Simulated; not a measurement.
Consider the substitution at a C–C bond: `N#CCC1CO1` + `[SiH3]S` → `N#CS[SiH3]` + `CC1CO1`.

Computed with an electronic-structure code on PBE0-D4/def2-TZVP structures; ΔE is electronic, products minus reactants. CBS: MP2 limit from def2 TZ/QZ plus the TZ coupled-cluster correction, frozen cores. DFT in def2-TZVPP. HSE06 is defined as in plane-wave codes. Each species was taken in one conformer, which may not be the lowest.

`N#CCC1CO1`:

Cartesian coordinates in Å:
```
N 1.920 -0.039 2.258
C 0.935 -0.198 1.686
C -0.294 -0.397 0.936
C -0.040 -0.417 -0.552
C -0.171 0.791 -1.354
O -1.180 -0.211 -1.356
H -0.750 -1.341 1.250
H -0.999 0.403 1.177
H 0.632 -1.201 -0.897
H -0.445 1.724 -0.868
H 0.392 0.886 -2.278
```

`[SiH3]S`:

Cartesian coordinates in Å:
```
Si -0.521 -0.077 0.035
S 1.290 1.037 -0.179
H -0.693 -1.059 -1.066
H -1.600 0.937 -0.018
H -0.568 -0.800 1.331
H 2.092 -0.038 -0.103
```

`N#CS[SiH3]`:

```xyz
7

N     0.820    0.567   -2.571
C     0.767    0.859   -1.454
S     0.706    1.308    0.166
Si   -0.406   -0.430    0.841
H     0.382   -1.651    0.565
H    -0.552   -0.187    2.295
H    -1.717   -0.466    0.157
```

`CC1CO1`:

Cartesian coordinates in Å:
```
C -0.030 0.921 -0.842
C 0.059 -0.457 -0.269
C 0.084 -0.700 1.169
O -1.090 -0.940 0.411
H -0.506 1.600 -0.133
H 0.966 1.303 -1.079
H -0.619 0.919 -1.763
H 0.530 -1.205 -0.907
H 0.033 0.147 1.849
H 0.573 -1.588 1.564
```

Task: Is it downhill or uphill in electronic energy at CCSD(T)/CBS, and by how much? (Best estimate.)

Result: Computed: Uphill: ΔE = +21.9 kJ/mol.

Task: What do these levels give: LDA (SPW92), PBE-D4, PBE0-D4, HSE06-D4, PBE-QIDH, PBE, PBE0, r2SCANh, RPA@PBE/def2-TZVPP, CCSD(T)/def2-SVP, HF/def2-QZVPP, HF/CBS(def2)? (An estimate is asked.)

Result: the program gave: LDA (SPW92) 17.2, PBE-D4 11.7, PBE0-D4 18.7, HSE06-D4 18.4, PBE-QIDH 21.5, PBE 12.6, PBE0 19.4, r2SCANh 17.3, RPA@PBE/def2-TZVPP 21.3, CCSD(T)/def2-SVP 28.8, HF/def2-QZVPP 34.9, HF/CBS(def2) 34.9 kJ/mol.

Task: What do rigid-rotor, harmonic-oscillator terms from PBE0-D4/def2-TZVP frequencies (298.15 K, 1 bar) make of the CCSD(T)/CBS value? (Best estimate.)

Result: the program gave: ΔZPE = +4.2 kJ/mol, ΔH = +26.1 kJ/mol, ΔS = 1 J/(mol·K), ΔG = +25.6 kJ/mol.

Largest T1 diagnostic among the species: 0.014.

At CCSD(T), def2-SVP lies +6.9 kJ/mol from the extrapolated value and def2-TZVPP +0.6 kJ/mol. From BLYP to BHLYP (50 % exact exchange), in def2-TZVPP and without D4, ΔE moves by +12.8 kJ/mol.

Wall times of runs on species here (6 to 11 atoms): PBE-D4/def2-TZVPP single point (4 runs), 1.5 to 4.4 s each; PBE0-D4/def2-TZVPP single point (4 runs), 2.1 to 4.4 s each; CCSD(T)/def2-SVP single point (4 runs), 0.45 to 8.5 s each; MP2/def2-QZVPP single point (4 runs), 5.5 to 37 s each; CCSD(T)/def2-TZVPP single point (4 runs), 8 s to 4 min each; PBE0-D4/def2-TZVP vibrational analysis (4 runs), 28 s to 3.2 min each. They ran on 2 to 4 threads of Intel Xeon Platinum 8488C (where recorded). Some hosts were shared with other jobs. The program was a development build.
